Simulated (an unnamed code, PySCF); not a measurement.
Reaction R1 → P1 + P2, each structure at its B3LYP-D3(BJ)/def2-TZVP stationary point, reached from a drawn start (curvature not checked).
R1, FH7OSi2 (SMILES F.[SiH3]O[SiH3]) (charge 0, multiplicity 1):
```xyz
11

Si     1.52208    -0.11432     0.51886
O     -0.00452    -0.06057    -0.14242
Si    -1.49408     0.48762     0.35895
H      2.40365    -0.74260    -0.48070
H      1.96711     1.26259     0.82522
H      1.48361    -0.91060     1.76476
H     -1.89032    -0.23727     1.58587
H     -2.44240     0.22456    -0.73764
H     -1.40676     1.93592     0.64636
F     -0.08293    -1.10662    -2.60206
H     -0.05535    -0.73881    -1.73721
```
P1, FH3Si (SMILES F[SiH3]) (charge 0, multiplicity 1):
```xyz
5

Si    -0.04233     0.00111    -0.00934
F      1.52552    -0.04013     0.33675
H     -0.38344     1.36893    -0.45038
H     -0.30448    -0.97415    -1.08727
H     -0.79537    -0.35577     1.21024
```
P2: H4OSi (SMILES O[SiH3]), charge 0, multiplicity 1.

P less R. No zero-point or thermal terms. One arrangement of each flexible species, with no search for the lowest. No counterpoise correction.

Correlated levels freeze the cores. CBS: X⁻³ extrapolation of the correlation energy, Hartree–Fock from the larger set.

Codes used: the unnamed code with Gaussian orbitals; PySCF for the D3/D4 terms. No computed number here is a measurement.

The comparison value is 4.0 kJ/mol (MP2/CBS(aug-cc-pV(T+d)Z, aug-cc-pV(Q+d)Z) + ΔCCSD(T)/aug-cc-pV(T+d)Z). It is a level with limits of its own, not the exact answer.

Question: Order these levels by how close they come to the comparison value for the reaction energy, closest first: PBE-D4/def2-TZVPPD, SVWN5/def2-TZVPPD, BLYP-D3(BJ)/def2-TZVPPD, r2SCAN-D3(BJ)/def2-TZVPPD, r2SCAN/def2-TZVPPD. Give each level's value less the comparison value.

Answer: BLYP-D3(BJ)/def2-TZVPPD (0.6 kJ/mol), PBE-D4/def2-TZVPPD (1.7 kJ/mol), r2SCAN-D3(BJ)/def2-TZVPPD (-2.6 kJ/mol), r2SCAN/def2-TZVPPD (-5.4 kJ/mol), SVWN5/def2-TZVPPD (15.3 kJ/mol)
